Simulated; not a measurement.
Tb0.5+, configuration [Xe] 4f7.5 5d1 6s2 (fractional occupations, a model configuration). All-electron calculation, scalar-relativistic Kohn-Sham, r2SCAN, spin-unpolarised, spherical densities, finite nucleus; meta-GGA in the generalised Kohn-Sham scheme; Fermi nuclear charge, rms radius 5.06 fm. Program: a radial shooting solver on a logarithmic mesh with Libxc functionals.

Radial electron density D(r) = 4 pi r^2 rho(r):

```
   r/bohr * D(r) (the largest magnitude, 116, reaches the edge; | marks zero)
 0.001938 |     *
 0.002257 |      *
 0.002627 |        *
 0.003058 |          *
  0.00356 |             *
 0.004145 |                *
 0.004825 |                   *
 0.005617 |                       *
 0.006592 |                           *
 0.007674 |                               *
 0.008934 |                                  *
   0.0104 |                                     *
  0.01211 |                                       *
   0.0141 |                                        *
  0.01641 |                                        *
   0.0191 |                                       *
  0.02224 |                                     *
   0.0261 |                                    *
  0.03038 |                                    *
  0.03537 |                                      *
  0.04118 |                                          *
  0.04794 |                                               *
  0.05581 |                                                    *
  0.06497 |                                                      *
  0.07563 |                                                     *
  0.08805 |                                                *
   0.1033 |                                           *
   0.1203 |                                        *
     0.14 |                                          *
    0.163 |                                              *
   0.1898 |                                                *
   0.2209 |                                           *
   0.2572 |                                  *
   0.2994 |                        *
   0.3486 |                    *
   0.4091 |                     *
   0.4762 |                        *
   0.5544 |                       *
   0.6454 |                   *
   0.7514 |             *
   0.8747 |         *
    1.018 |      *
    1.185 |     *
     1.38 |    *
    1.619 |  *
    1.885 | *
    2.195 |*
    2.555 |*
    2.975 |*
    3.463 *
    4.031 *
    4.693 *
    5.464 *
    6.412 *
    7.464 *
     8.69 *
    10.12 *
```

D(r) has 4 maxima, at r = 0.0148, 0.0665, 0.185, 0.504 bohr, and minima at 0.0285, 0.121, 0.363 bohr, inside which lie 1.94, 11.14, 29.40 electrons.

Run time: the calculation behind this took 0.14 s of wall time on one thread (processor not recorded).
